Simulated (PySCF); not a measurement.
Positional isomers: azulene boryl. Isolated molecules, 0 K electronic values unless said otherwise. One relaxed conformer stands for each flexible species; it need not be the lowest. Strings in code marks are SMILES.

The numbers are results of PBE-D3(BJ)/def2-TZVP // PBE0-D3(BJ)/def2-SVP (PySCF), not measurements. All candidates: neutral, multiplicity 1. Excitations are Tamm–Dancoff values on a coarser integration grid. The basis has no diffuse functions, so Rydberg states are missing or too high.

* **T1 excitation (TDA)**: 1.90 eV
* **LUMO**: -3.25 eV
* **HOMO**: -5.37 eV

Question: Which member has these values?
(A) `Bc1ccc2cccc-2cc1`
(B) `Bc1cccc2cccc-2c1`
(C) `Bc1cc2cccccc-2c1`
(D) `Bc1ccc2cccccc1-2`

Answer: B, `Bc1cccc2cccc-2c1`. The others give `Bc1ccc2cccc-2cc1`: 1.36 eV, -3.68 eV, -5.19 eV; `Bc1ccc2cccccc1-2`: 2.12 eV, -3.19 eV, -5.45 eV; `Bc1cc2cccccc-2c1`: 1.48 eV, -3.57 eV, -5.17 eV
